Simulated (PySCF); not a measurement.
## Broadened absorption spectrum of Cu(THT)(NH2)

Species: Cu(THT)(NH2), C4H10CuNS (singlet state).
Structure used (PBE0-D3(BJ)/def2-SVP), in Å, numbered top down from 1:
```
atom  x, y, z in Å
Cu1    0.0460    1.3540   -1.6258
S2    -0.0629    1.4153    0.5910
C3     1.2966    0.2311    1.0092
C4     0.6239   -1.0737    1.4277
C5    -0.6956   -1.1782    0.6720
C6    -1.3826    0.1635    0.8520
H7     1.9104    0.6744    1.8052
H8     1.9185    0.1108    0.1123
H9     1.2858   -1.9303    1.2299
H10    0.4252   -1.0573    2.5119
H11   -0.5092   -1.3501   -0.4015
H12   -1.3241   -2.0019    1.0451
H13   -2.1866    0.3564    0.1296
H14   -1.7791    0.2918    1.8710
N15    0.1197    1.0330   -3.4255
H16    0.9469    1.4708   -3.8394
H17   -0.6613    1.4897   -3.9043
```

Computed with TDDFT CAM-B3LYP/def2-SVPD, vertical, gas phase, core orbitals frozen in the response (PySCF).

Computed states:

```tsv
state	E (eV)	f
S1	4.19	0.0098
S2	4.29	0.036
S3	4.91	0.023
S4	5.05	0.041
S5	5.21	0.016
S6	5.46	0.0081
S7	5.58	0.011
S8	5.58	0.0022
S9	5.61	0.0042
S10	5.71	0.028
S11	5.73	0.0004
S12	5.79	0.0091
S13	5.81	0.0055
S14	5.82	0.0038
S15	5.94	0.049
```

Each state is given a Gaussian of 0.3 eV full width at half maximum, with ε(max) = 2.175×10⁸ f / Δν̃ (Δν̃ the width in cm⁻¹). The width is an assumption, not a result. The curve ends short of the highest state used, and states not computed would add to its high-energy end.

(1) Give the broadened spectrum and its maxima.

(2) On this curve, what absorbance would a 10⁻⁵ mol/L sample give at 308 nm over a 1 cm path?

(3) Coming from long wavelengths, where does ε first pass 100 L mol⁻¹ cm⁻¹?

Results:

(1) 
```
λ (nm)  ε (L mol⁻¹ cm⁻¹)
 232.0              1886
 233.8              2130
 235.6              2565
 237.4              3139
 239.3              3823
 241.1              4463
 242.9              5009
 244.7              5377
 246.5              5510
 248.3              5383
 250.1              5014
 251.9              4455
 253.7              3777
 255.5              3057
 257.3              2362
 259.1              1742
 260.9              1228
 262.7               833
 264.5               552
 266.3               379
 268.1               303
 269.9               317
 271.7               421
 273.5               617
 275.3               908
 277.1              1289
 278.9              1743
 280.7              2243
 282.5              2748
 284.3              3210
 286.1              3583
 287.9              3829
 289.7              3925
 291.5              3867
 293.3              3669
 295.1              3358
 296.9              2970
 298.7              2543
 300.5              2110
 302.3              1700
 304.1              1331
 305.9              1014
 307.7               752
 309.6               534
 311.4               377
 313.2               260
 315.0               175
 316.8               115
 318.6                74
 320.4                47
 322.2                29
 324.0                18
 325.8                10
 327.6                 6
 329.4                 4
 331.2                 2
```

Maxima: 290 nm (4.28 eV), ε about 3900, made up of S1 (18%) and S2 (82%); 247 nm (5.03 eV), ε about 5500, made up of S3 (24%) and S4 (67%) (ε in L mol⁻¹ cm⁻¹; maxima over ε = 5, shares over 10%).

(2) 308 nm is 4.025 eV, where ε is about 710 L mol⁻¹ cm⁻¹, so A = ε c l ≈ 0.0071 (Beer–Lambert, with the gas-phase spectrum and the assumed width).

(3) At about 317 nm (3.91 eV), 0.29 eV below S1.

Timing: the TDDFT CAM-B3LYP/def2-SVPD run behind this (17 atoms in its input) needed 2.1 min on one thread of Arm Neoverse V1, with a peak memory of 1.4 GiB. The host was shared, so the time is rough.
